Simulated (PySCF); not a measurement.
How methods differ on the ionisation energy of Ra⁵⁷⁺

Ra⁵⁷⁺ [Ar] 3d10 4s2 4p1 (2P) → Ra⁵⁸⁺ [Ar] 3d10 4s2 (1S), as a difference of total energies. All numbers are calculated (PySCF 2.14, the non-relativistic Hamiltonian (point nucleus), in an uncontracted even-tempered set (17 s from 8 bohr⁻², ratio 2.5; 11 p from 10 bohr⁻², ratio 2.5; 8 d from 18 bohr⁻², ratio 2.5; 4 f from 49 bohr⁻², ratio 2.7; 4 g from 74 bohr⁻², ratio 2.7)). Correlated levels: outer shells: [Ne] frozen; virtual orbitals above 40 to 60 times the deepest correlated orbital energy dropped. The calculations carry no spin-orbit coupling.

```tsv
method	ionisation energy (eV)
UHF	3438.7
LDA	3442.7
PBE	3442.0
PBE0	3441.4
r2SCAN	3441.0
M06-2X	3440.3
M06-L	3439.6
MP2 (outer shells)	3439.7
SCS-MP2 (outer shells)	3439.6
```

A first-order spin-orbit estimate (lowest level to lowest level, LS coupling) adds 88.829 eV.

The gap to the reference is mostly relativistic.

First order in ζ underestimates the shift of j = l − 1/2 levels at high Z.

For comparison: 3762 ± 6 eV (theoretical estimate listed by NIST; NIST Atomic Spectra Database, ionization energies).
